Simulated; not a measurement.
Two isomers of CH4FNSi: A = `N=C[SiH2]F`, B = `FC1N[SiH2]1`.

Gas-phase electronic energies from the program, PBE0-D4/def2-TZVP geometries. CCSD(T)/CBS adds triple-zeta CCSD(T) − MP2 to the extrapolated MP2 energy (def2 sets, frozen cores). DFT in def2-TZVPP. Each species was taken in one conformer, which may not be the lowest.

(1) Which isomer does CCSD(T)/CBS put lower? Give the gap. (Estimate.)

(2) Give E(B) − E(A) in kJ/mol with CCSD(T)/def2-SVP, BLYP-D4, PBE0-D4, LDA (SPW92), CCSD(T)/def2-TZVPP, CCSD/def2-TZVPP, HF/def2-TZVPP. (An estimate is asked.)

(3) Does the order hold for the free energy at 298.15 K (harmonic terms from PBE0-D4)? (An estimate is asked.)

Largest T1 diagnostic: 0.013.

Answers

(1) The calculation gave: A, by 209.9 kJ/mol.

(2) The program gave: CCSD(T)/def2-SVP 203.7, BLYP-D4 204.7, PBE0-D4 179.9, LDA (SPW92) 147.0, CCSD(T)/def2-TZVPP 211.7, CCSD/def2-TZVPP 213.7, HF/def2-TZVPP 234.9. None reverses the order clearly.

(3) The calculation gave: Yes: G(B) − G(A) = +212.4 kJ/mol, for one conformer each.

From BLYP to BHLYP (50 % exact exchange), in def2-TZVPP and without D4, E(B) − E(A) moves by +4.9 kJ/mol. Leaving LDA and LC-ωPBE aside and taking each functional with its dispersion term where it has one, the values, not all of them listed here, spread over 33.3 kJ/mol, from PBE-D4 to BHLYP-D4. LDA lies −29.8 kJ/mol from PBE without D4.

Wall-clock times of runs on species here (8 atoms): BLYP-D4/def2-TZVPP single point (2 runs), 2.2 to 2.3 s each; CCSD(T)/def2-SVP single point (2 runs), 2.5 to 2.9 s each; PBE0-D4/def2-TZVPP single point (2 runs), 3.1 to 3.7 s each; PBE0-D4/def2-TZVP vibrational analysis (2 runs), 98 s to 1.8 min each. They ran on 2 threads of Arm Neoverse V1. The hosts were shared, so the times are rough. The program was a development build.
